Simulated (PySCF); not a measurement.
Species: C7H11OP.
Structure used (PBE0-D3(BJ)/def2-SVP), in Å, numbered top down from 1:
```
atom  x, y, z in Å
C1    -3.6636    1.1015   -0.5857
C2    -2.9622   -0.2318   -0.3718
C3    -1.4612   -0.2004   -0.6469
P4    -0.5209    0.9121    0.5292
C5     1.1856    0.5125    0.0510
C6     2.1327   -0.3668    0.5080
C7     3.3100   -0.1365   -0.2665
C8     2.9894    0.8609   -1.1392
O9     1.7190    1.2614   -0.9510
H10   -4.7433    1.0211   -0.3890
H11   -3.2588    1.8839    0.0752
H12   -3.5371    1.4523   -1.6226
H13   -3.4165   -0.9947   -1.0268
H14   -3.1389   -0.5862    0.6596
H15   -1.2669    0.1994   -1.6573
H16   -1.0296   -1.2125   -0.6153
H17   -0.5263    0.0328    1.6540
H18    1.9970   -1.0947    1.3051
H19    4.2676   -0.6465   -0.1869
H20    3.5424    1.3708   -1.9240
```

Computed with PBE0-D3(BJ)/def2-SVP geometry optimisation, gas phase in PySCF.

Take the most abundant isotopes and a rigid rotor. The values belong to one conformer with, in the numbering `[CH3:1][CH2:2][CH2:3][PH:4][c:5]1[cH:6][cH:7][cH:8][o:9]1`, C1–C2–C3–P4 64°, C2–C3–P4–C5 173°, C3–P4–C5–C6 -94°.

(1) What are A, B and C (MHz)?

(2) Classify the top.

(3) Is it planar, by Δ = Ic − Ia − Ib?

(4) Give the other two planar moments, Paa and Pbb, and the rms extents of the mass along the axes.

(5) List the rotational levels J(Ka,Kc) to J = 2 (MHz).

(6) Predict some low-J microwave lines.

(7) Estimate the classical rotational partition function at 25 K, 298.15 K and 500 K.

Answers

(1) Ia = 122.62, Ib = 809.83, Ic = 835.77 u·Å²; 505379 MHz·u·Å²/I gives A = 4121, B = 624.1, C = 604.7 MHz.

(2) A near-prolate asymmetric top; Ray's κ = -0.989.

(3) Not planar: Δ = Ic − Ia − Ib = -96.68 u·Å². For a rigid frame Δ = −2 Σ m c², so Σ m c² = 48.34 u·Å² lies off the ab plane: 9.91 from hydrogen and 38.43 from heavier atoms. The atom farthest from that plane is 1.70 Å away.

(4) Paa = Σ m a² = (Ib + Ic − Ia)/2 = 761.49 and Pbb = Σ m b² = (Ia + Ic − Ib)/2 = 74.28 u·Å². With the mass M = 142.05 u, the rms extents √(P/M) along a, b and c are 2.32, 0.72, 0.58 Å.

(5) Above 0(0,0):
J = 1: 1(0,1) 1229, 1(1,1) 4726, 1(1,0) 4746
J = 2: 2(0,2) 3686, 2(1,2) 7164, 2(1,1) 7222, 2(2,1) 17715, 2(2,0) 17715

(6) The dipole components are |μa| = 0.19 D, |μb| = 0.81 D, |μc| = 1.30 D. The squared components, which scale the intensities, stand as 0.02 : 0.39 : 1.00 (a : b : c). Some lines, for components of 0.1 D or more:

```
type  branch         J(Ka,Kc)    MHz  lower level (cm⁻¹)
   b       R  4(0,4) ← 3(1,3)   1465               0.361
   c       Q  4(1,4) ← 4(0,4)   3411               0.410
   c       Q  2(1,2) ← 2(0,2)   3478               0.123
   b       Q  2(1,1) ← 2(0,2)   3536               0.123
   a       R  3(1,3) ← 2(1,2)   3657               0.239
   c       R  2(1,1) ← 1(0,1)   5994               0.041
   b       R  3(1,3) ← 2(0,2)   7135               0.123
   c       R  4(1,3) ← 3(0,3)   8519               0.246
   b       Q  3(2,1) ← 3(1,2)  10464               0.365
   b       Q  2(2,1) ← 2(1,2)  10550               0.239
   b       Q  4(2,3) ← 4(1,4)  10618               0.524
   b       R  2(2,1) ← 1(1,0)  12969               0.158
   c       R  2(2,0) ← 1(1,0)  12969               0.158
   c       R  4(2,2) ← 3(1,2)  15379               0.365
   c       R  4(2,3) ← 3(1,3)  15494               0.361
   b       R  4(2,2) ← 3(1,3)  15496               0.361
   c       Q  3(3,1) ← 3(2,1)  17535               0.714
   b       Q  4(3,2) ← 4(2,3)  17536               0.878
   c       R  3(3,1) ← 2(2,1)  21222               0.591
   b       R  3(3,0) ← 2(2,1)  21222               0.591
   b       R  4(3,2) ← 3(2,1)  22450               0.714
   b       Q  4(4,1) ← 4(3,2)  24550               1.463
   c       R  4(4,0) ← 3(3,0)  29465               1.299
```

(7) Point group C1, symmetry number σ = 1; q = (√π/σ)·√((kT/h)³/(ABC)), k/h = 20836.6 MHz/K: 16900 at 25 K, 696000 at 298.15 K, 1510000 at 500 K.

Not checked by PBE0-D3(BJ)/def2-SVP frequencies. Zero-point vibration and centrifugal distortion are left out. A rigid rotor knows nothing of internal rotation, which can split or shift real lines.

Timing: the PBE0-D3(BJ)/def2-SVP geometry optimisation behind this (20 atoms in its input) needed 2.6 min on one thread of Arm Neoverse V2, with a peak memory of 0.9 GiB. The host was shared, so the time is rough.
